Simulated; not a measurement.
Species: the actinium ion Ac45+. Configuration: [Kr] 4d8.

Calculated with a radial shooting solver on a logarithmic mesh with Libxc functionals: Dirac Kohn-Sham, exchange-only PBE, spin-unpolarised, spherical densities, finite nucleus; open shells fill j = l - 1/2 first; Fermi nuclear charge, rms radius 5.6697 fm.

Energy parts (hartree):
part                   energy
total             -24447.4453
kinetic            29673.0065
electron-nucleus  -59208.8959
Hartree             5450.5725
exchange            -362.1284

Orbitals (lengths in bohr, moments of r in powers of bohr; <r^-3> diverges for s and p1/2; r(max) is where P^2 peaks):
orbital,occ.,eigenvalue (hartree),<r^-3>,<r>,<r^2>,r(max)
1s1/2,2,-3999.637,-,0.01434,0.0002874,0.008617
2s1/2,2,-799.9819,-,0.05946,0.004257,0.05105
2p1/2,2,-773.9271,-,0.04833,0.002950,0.03672
2p3/2,4,-654.5102,31330,0.05814,0.004119,0.04527
3s1/2,2,-255.4916,-,0.1535,0.02711,0.1434
3p1/2,2,-243.7404,-,0.1444,0.02439,0.1330
3p3/2,4,-215.9716,7833,0.1614,0.03025,0.1497
3d3/2,4,-197.2012,1384,0.1395,0.02275,0.1155
3d5/2,6,-191.4557,1087,0.1445,0.02430,0.1200
4s1/2,2,-112.0367,-,0.3152,0.1120,0.3087
4p1/2,2,-106.7986,-,0.3111,0.1100,0.3035
4p3/2,4,-98.16013,2513,0.3378,0.1293,0.3313
4d3/2,4,-89.91356,437.1,0.3262,0.1220,0.3149
4d5/2,4,-88.15299,338.4,0.3336,0.1273,0.3224
5s1/2,0,-62.23433,-,0.5527,0.3413,0.5652
5p1/2,0,-59.75216,-,0.5553,0.3460,0.5680
5p3/2,0,-56.21067,1053,0.5905,0.3910,0.6075

The highest occupied level is 4d5/2 at -2398.8 eV. Summed over all electrons, <r^2> = 2.451 bohr^2, which gives a Langevin (diamagnetic) susceptibility term of -1.94 x 10^-6 cm^3/mol. The density falls to 0.001 e/bohr^3 at r = 0.93 bohr. For comparison, the ionisation energy in NIST's Atomic Spectra Database is 2430 eV (theoretical). In exact Kohn-Sham theory the highest level is minus the ionisation energy, but local and semilocal functionals leave it too shallow, through self-interaction and a potential that decays too fast; potentials with the right tail come closer.

Beside tabulated values, note that spin-unpolarised runs miss the spin-polarisation part of the exchange energy of open shells.

Timing: the calculation behind this took 0.09 s of wall time on one thread (processor not recorded).
